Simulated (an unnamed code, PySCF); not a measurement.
Pulling on the Al1–H2 bond in AlH6N (SMILES N.[AlH3]) (multiplicity 1 held, fragments rigid). Energies count from the point at 1.597 Å.
Geometry at that point (charge 0, multiplicity 1):
```xyz
8

Al    -0.646    -0.109     0.477
H      0.067    -0.815     1.718
H     -1.093     1.414     0.653
H     -1.525    -1.027    -0.489
N      1.008     0.169    -0.743
H      0.747     0.623    -1.614
H      1.445    -0.719    -0.973
H      1.705     0.750    -0.286
```

R- and RO- levels are restricted; in cc, def2 and unpolarised 6-31G sets they are followed outwards from rest. U- levels take the lowest unrestricted solution at each point, which mixes spins at long bonds. Active spaces are followed from a long bond inwards. Curves can end on different states.

Frozen-core correlation. Rows in 6-31G* carry no dispersion term and start afresh at each structure (6-31G* with six Cartesian d functions). MP2/6-31G* freezes PySCF's default core.

Programs: unnamed code (Gaussian orbitals); PySCF for 6-31G* rows. Values without a source in brackets are computed.

```csv
level,energy at R = 5.109 Å (kJ/mol)
U-HF/6-31G*,300.8
U-PBE/cc-pV(T+d)Z,357.2
R-B3LYP/cc-pV(T+d)Z,470.9
R-wB97X-V/cc-pV(T+d)Z,565.1
U-wB97X-V/cc-pV(T+d)Z,387.5
R-MP2/6-31G*,___
U-SCS-MP2/cc-pV(T+d)Z,380.3
U-CCSD(T)/cc-pV(T+d)Z,379.2
"FIC-NEVPT4(SD) on CASSCF(2,2)/cc-pV(T+d)Z",376.1
```

Q: Some entries are withheld; supply them.

A: 
- R-MP2/6-31G*, energy at R = 5.109 Å (kJ/mol): 491.9

Doubts at one or more of the structures used: a spin-contaminated determinant (U-HF/6-31G*, U-PBE/cc-pV(T+d)Z, U-wB97X-V/cc-pV(T+d)Z, U-SCS-MP2/cc-pV(T+d)Z, U-CCSD(T)/cc-pV(T+d)Z); a restricted determinant that unrestricted orbitals would lower (R-B3LYP/cc-pV(T+d)Z, R-wB97X-V/cc-pV(T+d)Z, R-MP2/6-31G*).

The unnamed code is a quantum-chemistry and plane-wave program.
